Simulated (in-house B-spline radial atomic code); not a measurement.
The outermost shell (largest non-relativistic mean radius) with and without relativity; Dirac values are averaged over j. Computed with a B-spline radial code for spherical atoms: non-relativistic Hartree-Fock and Dirac-Hartree-Fock, averages of the configuration (point nuclei without relativity, finite nuclei with it).

For ions that NIST doesn't list, the configuration is carried over from the isoelectronic series.

```tsv
ion	configuration	outermost shell	radius non-relativistic (bohr)	radius Dirac (bohr)	radius change (%)	level non-relativistic (eV)	level Dirac (eV)	spin-orbit splitting (eV)
Kr3+	[Ar] 3d10 4s2 4p3	4p	1.6839	1.6755	-0.49985	-49.211	-49.344	0.88747
Sr3+	[Ar] 3d10 4s2 4p5	4p	1.5082	1.4998	-0.56006	-56.743	-56.922	1.3422
Pr3+	[Xe] 4f2	5p	1.7176	1.6889	-1.6685	-52.224	-52.953	3.3279
Po3+	[Xe] 4f14 5d10 6s2 6p1	6p	2.4712	2.3824	-3.5938	-33.632	-34.542	3.5354
Fr3+	[Xe] 4f14 5d10 6s2 6p4	6p	2.1525	2.076	-3.556	-40.731	-41.898	5.8209
Bk3+	[Rn] 5f8	6p	1.7298	1.6153	-6.6209	-53.171	-58.023	14.295
No3+	[Rn] 5f13	6p	1.6244	1.4921	-8.1428	-56.581	-63.528	19.616
Cn3+	[Rn] 5f14 6d7 7s2	7s	2.6764	2.1393	-20.069	-32.583	-42.647	-
Mc3+	[Rn] 5f14 6d10 7s2	7s	2.5488	1.974	-22.551	-34.302	-47.188	-
```

Run times: 18 timed runs behind this took 0.05 to 2.4 s of wall time each (median 0.66 s), on one thread (processor not recorded).
